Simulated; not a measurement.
Input (RI-MP2/def2-QZVPPD):
A basis named .json is the Basis Set Exchange file of that set.

Input:
```yaml
crystal:
  periodic: [false, false, false]
  atoms:
    - {symbol: Ba, position_ang: [-0.00000000, -0.00000000, -0.31928863]}
    - {symbol: O, position_ang: [0.00000000, 0.00000000, 1.88015449]}
    - {symbol: H, position_ang: [0.00000000, 0.00000000, 2.83892715]}
basis:
  gaussian:
    orbitals: def2-QZVPPD.json
    fitting: {mean_field: def2-universal-jkfit, correlation: def2-QZVPPD-RIFIT.json}
total_charge: 1
magnetization: {spin_polarized: false}
correlation: {method: mp2, electrons: outside_noble_gas}
```

End of the output:

```
integrals: 0.07 GiB planned
225 factors; integrals over basis functions are off by at most 1.3e0 eV
406 factors; integrals over basis functions are off by at most 6.1e-1 eV
mean field: 0.24 GiB planned
mean field evaluation 1: about -2718.7917 eV, gradient 9.6e1 eV
mean field evaluation 2: about -2710.1981 eV, gradient 1.1e2 eV
mean field evaluation 4: about -2734.5173 eV, gradient 1.2e0 eV
mean field evaluation 8: about -2734.5245 eV, gradient 8.2e-7 eV
mean field -2734.52452837 eV, -100.4919228903 hartree, gradient 8.2e-7 eV, S^2 0.000000; 0 other end points of the search recorded, 0 dependent functions left out
5 core orbitals not correlated, not the lowest: weight in the atoms' cores, before any rotation towards them, 0.850 or more for the frozen orbitals, at most 0.095 for the correlated occupied ones
reference -2734.52452837 eV, -100.4919228903 hartree; 4, 4 occupied and 150, 150 virtual orbitals, 406 factors
second order -7.96287386 eV of doubles, -0.00000000 eV of singles
Total energy: -2742.48740223 eV, -100.7845531073 hartree
```

This state (charge 1, singlet) is run at the relaxed geometry of the species with charge 0 and multiplicity 2.
